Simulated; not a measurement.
Consider the redistribution: `[GeH3][SeH]` + `BCOC` → `C[O][GeH2][SeH]` + `BC`.

Isolated molecules relaxed with PBE0-D4/def2-TZVP; ΔE leaves out vibrations. CBS: MP2 limit from def2 TZ/QZ plus the TZ coupled-cluster correction, frozen cores. This one scheme is used for every species. DFT in def2-TZVPP. For Ge, Se outer-core shells are correlated without core-valence functions, which leaves a few kJ/mol of doubt a bond. Scalar relativity is left out up to krypton. Each species was taken in one conformer, which may not be the lowest.

Task: Is it downhill or uphill in electronic energy at CCSD(T)/CBS, and by how much? (An estimate is asked.)

Result: the program gave: Downhill: ΔE = -1.26 eV.

Task: What do these levels give: PBE0-D4, ωB97X-V, ωB97M-V, HF/def2-QZVPP, MP2/def2-QZVPP, SCS-MP2/def2-QZVPP? (An estimate is asked.)

Result: the program gave: PBE0-D4 -1.16, ωB97X-V -1.18, ωB97M-V -1.20, HF/def2-QZVPP -1.18, MP2/def2-QZVPP -1.35, SCS-MP2/def2-QZVPP -1.31 eV.

Largest T1 diagnostic among the species: 0.011.

The D4 term adds −0.04 eV with B3LYP and −0.02 eV with PBE0; it sums over pairs of atoms, weighted by their polarisabilities, and B3LYP, whose exchange is more repulsive, gets the larger term. In def2-TZVPP, CCSD(T) changes the Hartree–Fock value by −0.07 eV (the triples alone add −0.02 eV) and MP2 changes it by −0.16 eV.

B3LYP here is the variant with VWN-RPA as its local correlation; programs differ in this.

Wall-clock times of runs on species here (6 to 11 atoms): PBE0-D4/def2-TZVPP single point (4 runs), 1.3 to 7 s each; PBE0-D4/def2-TZVP vibrational analysis (3 runs), 38 s to 2.5 min each. They ran on 2 to 4 threads of various AMD EPYC and Arm Neoverse processors (where recorded). Some hosts were shared, and the program was a development build.
